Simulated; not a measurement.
Ideal-gas functions of `Cl[CH2][GeH]([Cl])[Cl]` at 298.15 K and 1 bar, from a frequency run at PBE0-D4/def2-TZVP.

Molar mass 194.0 g/mol, point group Cs (symmetry number 1), electronic degeneracy 1, moments of inertia 291.55, 394.543, 532.915 u Å². Harmonic wavenumbers (cm⁻¹, unscaled): 46, 95, 149, 153, 250, 423, 443, 572, 685, 703, 761, 795, 1131, 1198, 1424, 2174, 3089, 3158.

Use S(trans) = R[1.5 ln M + 2.5 ln T − 1.1517]; rotational temperatures θ = 24.2544 K / I; S(rot) = R[ln(√π/σ · √(T³/θAθBθC)) + 1.5]; for each mode x = 1.438777 ν̃/T, S = R[x/(eˣ − 1) − ln(1 − e⁻ˣ)] and H = RT x/(eˣ − 1); 1 cm⁻¹ = 0.0119627 kJ/mol; R = 8.31446 J/(mol·K).

**Question.** By hand: the entropy, in J/(mol·K).

**Answer.** Translation 174.6. Rotation: θ = 0.0832, 0.0615, 0.0455 K, giving 123.1. Vibration, mode by mode: 20.85, 14.87, 11.23, 11.02, 7.24, 3.69, 3.42, 2.09, 1.36, 1.27, 1.01, 0.88, 0.23, 0.17, 0.07, 0.00, 0.00, 0.00, in all 79.4. Electronic 0.0. Sum 377.1 J/(mol·K).

**Question.** By hand: H − E and G − E in kJ/mol, counted from the electronic energy.

**Answer.** Zero-point energy ½ × 17249 × 0.0119627 = 103.2; thermal vibration 11.9; translation, rotation and pV give 4 RT = 9.9. H − E = 125.0 kJ/mol, and G − E = 125.0 − 298.15 × 377.1/1000 = 12.6 kJ/mol.

Vibration gives 21 % of the entropy, 47.0 J/(mol·K) of it from the modes under 150 cm⁻¹: soft modes count most, and the harmonic formula is weakest for them. The sum counts one conformer and one mirror image; others add a mixing term.

Wall times of runs on this molecule (8 atoms): PBE0-D4/def2-TZVP relaxation, 25 s; PBE0-D4/def2-TZVP vibrational analysis, 2.1 min. They ran on 4 threads of Arm Neoverse V2. The hosts were shared with other jobs. The program was a development build.
